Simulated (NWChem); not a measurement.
Species: C$_{5}$H$_{5}$Tl; SMILES of its parts [Tl+].c1cc[cH-]c1

```xyz
11

Tl     0.0000     0.0000    -0.7437
C     -1.2071     0.0000     1.7152
C     -0.3730     1.1480     1.7152
C      0.9765     0.7095     1.7152
C      0.9765    -0.7095     1.7152
C     -0.3730    -1.1480     1.7152
H     -2.2969     0.0000     1.7562
H     -0.7098     2.1844     1.7562
H      1.8582     1.3501     1.7562
H      1.8582    -1.3501     1.7562
H     -0.7098    -2.1844     1.7562
```
Atoms are numbered in this order, from 1.

Results from NWChem. The geometry was optimised at PBE0/def2-SVP. No frequency run checked for a minimum. def2 effective core potentials on Tl; no spin-orbit coupling. Level MN15/def2-SVP: energy and gradient on several grids; changes count from the extra-fine grid, which is no exact limit either.

Problem. Which is the coarsest grid (xcoarse; coarse; medium; fine; xfine) from which on the energy stays within 500 μHa and each gradient component within 500 μHa/bohr of xfine?

Solution. coarse.
| grid | size of the energy change (μHa) | largest change of a gradient component (μHa/bohr) | time, medium = 1 (rough) |
|---|---|---|---|
| xcoarse | 5000 | 5000 | about 1 |
| coarse | 300 | 200 | about 1 |
| medium | < 10 | < 30 | about 1 |
| fine | < 10 | < 30 | about 1 |
| xfine | < 10 | < 30 | 2 |
